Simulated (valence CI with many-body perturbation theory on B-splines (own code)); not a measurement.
Cm63+: what the settings do

Calculated by configuration interaction combined with many-body perturbation theory (CI+MBPT): five valence electrons over a frozen Dirac-Fock core [Ar] 3d10, a basis of 6 s, 6 p, 5 d, 3 f, 1 g functions for each j, with the one-electron correlation potential Σ1, the two-electron term Σ2, the three-electron term Σ3, Breit, model QED; selected CI, second order for the rest, scaled by the run's own slope (own B-spline code, finite nucleus).

The last digits are not significant, and no measured levels were compared; by estimate large intervals hold to a few tenths of a per cent, small ones and those within an open d or f shell to about a per cent. Among the levels kept, up to 400 cm⁻¹ of a level comes from second order outside the variational space, and about a tenth of that is noise between levels of different J, which matters for small intervals.

The reference run has the lowest level (4s^2 4p1/2^2 4p3/2) J=3/2 and an ionisation energy of 4319.40 eV. Its largest variational space holds 10000 state functions.

Levels are named by their leading jj configuration (3d3/2^4 stands for four electrons in 3d with j = 3/2), which in mixed levels can hold well under half, so a name can repeat and another be missing. Letters in brackets count levels of one name in rising energy.

Changed runs:
A. size limit of the variational space 10000 → 1500; second order for the rest on → off
B. QED terms on → off; scale of Σ1 1 → 0
C. scale of Σ1 1 → 0; cutoff of virtual states (hartree) 18432 → 257000
D. start configuration 4s2 4p3 → 4s2 4p4 (bad on purpose)

Excitation energies of the reference run in cm⁻¹, and shifts in cm⁻¹:

```tsv
Level	Reference	A	B	C
(4s^2 4p1/2^2 4d3/2) J=3/2	1898340	+1300	+10406	+3065
(4s^2 4p1/2^2 4d5/2) J=5/2	2620910	+1411	+7296	+1393
(4s^2 4p1/2 4p3/2^2) J=3/2	3081570	+503	-5737	-4353
(4s^2 4p1/2 4p3/2^2) J=5/2	3142670	+1081	-5707	-4348
(4s^2 4p1/2 4p3/2^2) J=1/2	3224110	-333	-5721	-4360
(4s 4p1/2^2 4p3/2^2) J=5/2	4386350	+2004	+23410	-2702
(4s 4p1/2^2 4p3/2^2) J=1/2	4566690	+592	+22925	-2690
(4s 4p1/2^2 4p3/2^2) J=3/2	4582000	+1740	+22007	-2622
(4s^2 4p1/2^2 4f5/2) J=5/2	4692270	+650	+9550	+2059
(4s^2 4p1/2^2 4f7/2) J=7/2	4914070	+104	+7589	+816
(4s^2 4p1/2 4p3/2 4d3/2) J=5/2 [a]	4966110	+2309	+4711	-1282
(4s^2 4p1/2 4p3/2 4d3/2) J=3/2 [a]	4976770	+1590	+4965	-1304
Ionisation energy (eV)	4319.40	-0.16	-1.05	-1.70
```

Run D: It gave no result: the electrons of core and valence do not add up to the charge. The program said: "core and valence hold 34 electrons, the ion has 33".

Cost: 4 of the runs behind this needed 16 to 27 s of wall time each, on one thread of Intel Xeon 6975P-C (Granite Rapids). The hosts were shared with other jobs, which can slow a run.
